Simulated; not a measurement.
Isolated molecules relaxed with PBE0-D4/def2-TZVP; ΔE leaves out vibrations. CCSD(T)/CBS is the MP2 limit (def2-TZVPP, def2-QZVPP) plus CCSD(T) − MP2 in def2-TZVPP, frozen cores. DFT in def2-TZVPP. B3LYP here is the variant with VWN-RPA as its local correlation; programs differ in this. def2 core potentials past Kr. For Nb outer-core shells are correlated without core-valence functions, which leaves a few kJ/mol of doubt a bond. One conformer a species, not always the lowest.

Reaction (redistribution): `[CH3][Nb](=[NH])([OH])[Cl]` + `O[SiH](F)[SiH2][SiH3]` → `[CH3][Nb](=[NH])([F])[Cl]` + `O[SiH](O)[SiH2][SiH3]`

```json
{"level": "PBE-D4", "ΔE (kJ/mol)": "-10.8", "difference from CCSD(T)/CBS": "-7.5"}
{"level": "B3LYP-D4", "ΔE (kJ/mol)": "-7.8", "difference from CCSD(T)/CBS": "-4.5"}
{"level": "ωB97X-V", "ΔE (kJ/mol)": "-9.8", "difference from CCSD(T)/CBS": "-6.5"}
{"level": "PBE0", "ΔE (kJ/mol)": "-9.2", "difference from CCSD(T)/CBS": "-5.9"}
{"level": "MP2/def2-TZVPP", "ΔE (kJ/mol)": "-3.4", "difference from CCSD(T)/CBS": "-0.1"}
{"level": "CCSD/def2-TZVPP", "ΔE (kJ/mol)": "-5.4", "difference from CCSD(T)/CBS": "-2.1"}
{"level": "HF/def2-QZVPP", "ΔE (kJ/mol)": "-4.3", "difference from CCSD(T)/CBS": "-1.0"}
{"level": "MP2/def2-QZVPP", "ΔE (kJ/mol)": "-1.9", "difference from CCSD(T)/CBS": "1.4"}
{"level": "SCS-MP2/def2-QZVPP", "ΔE (kJ/mol)": "-2.8", "difference from CCSD(T)/CBS": "0.5"}
{"level": "CCSD/CBS(def2)", "ΔE (kJ/mol)": "-3.4", "difference from CCSD(T)/CBS": "-0.1"}
{"level": "CCSD(T)/CBS", "ΔE (kJ/mol)": "-3.3", "difference from CCSD(T)/CBS": "0"}
```

Largest T1 diagnostic among the species: 0.020, so the coupled-cluster value is less sure than usual.

CCSD(T)/CBS has its own doubt, a few kJ/mol and more with outer-core shells, so smaller differences from it don't rank the levels.

Wall-clock times of runs on species here (9 to 13 atoms): PBE-D4/def2-TZVPP single point (4 runs), 2.4 to 4.8 s each; PBE0-D4/def2-TZVPP single point (4 runs), 2.8 to 5.5 s each; wB97X-V/def2-TZVPP single point (4 runs), 6.5 to 16 s each; MP2/def2-QZVPP single point (4 runs), 17 to 34 s each; PBE0-D4/def2-TZVP vibrational analysis (3 runs), 2.1 to 3.8 min each; CCSD(T)/def2-TZVPP single point (4 runs), 88 s to 8.3 min each. They ran on 4 threads of Arm Neoverse V1 or Intel Xeon Platinum 8375C (where recorded). Some hosts were shared, so the times are rough. The program was a development build.
